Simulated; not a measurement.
Values are calculated unless marked as measured or tabulated.
Species: Sg. Configuration: [Rn] 5f10 6d6 7s1 7p3 (not the ground configuration). Code: a radial shooting solver on a logarithmic mesh with Libxc functionals. Model: scalar-relativistic Kohn-Sham, PBEsol, spin-unpolarised, spherical densities, point nucleus.

Unscreened Slater integrals over Kohn-Sham orbitals (eV).

\begin{tabular}{lr}
integral & value \\ \hline
F0(7p,7p) & 6.5968 \\
F2(7p,7p) & 3.5581 \\
F0(7p,7s) & 7.6402 \\
G1(7p,7s) & 3.8522 \\
F0(7p,6d) & 8.1048 \\
F2(7p,6d) & 2.7535 \\
G1(7p,6d) & 1.2956 \\
G3(7p,6d) & 1.0173 \\
F0(7p,6p) & 8.3884 \\
F2(7p,6p) & 1.9047 \\
G0(7p,6p) & 0.28540 \\
G2(7p,6p) & 0.39908 \\
F0(7s,7s) & 9.7395 \\
F0(7s,6d) & 11.032 \\
G2(7s,6d) & 3.6719 \\
F0(7s,6p) & 11.815 \\
G1(7s,6p) & 1.2945 \\
F0(6d,6d) & 13.687 \\
F2(6d,6d) & 7.3023 \\
F4(6d,6d) & 4.9073 \\
F0(6d,6p) & 15.654 \\
F2(6d,6p) & 7.7283 \\
G1(6d,6p) & 8.6719 \\
G3(6d,6p) & 5.4806 \\
F0(6p,6p) & 19.161 \\
F2(6p,6p) & 10.515 \\
\end{tabular}

Derived for the open shells (J is the average intra-shell exchange parameter used in DFT+U). 6d: Racah B = F2/49 - 5 F4/441 = 0.09339 eV, C = 35 F4/441 = 0.3895 eV, C/B = 4.17, F4/F2 = 0.672, J = (F2 + F4)/14 = 0.8721 eV. 7p: J = F2/5 = 0.7116 eV.

Run time: the run behind this needed 0.28 s of wall time on one thread (processor not recorded).
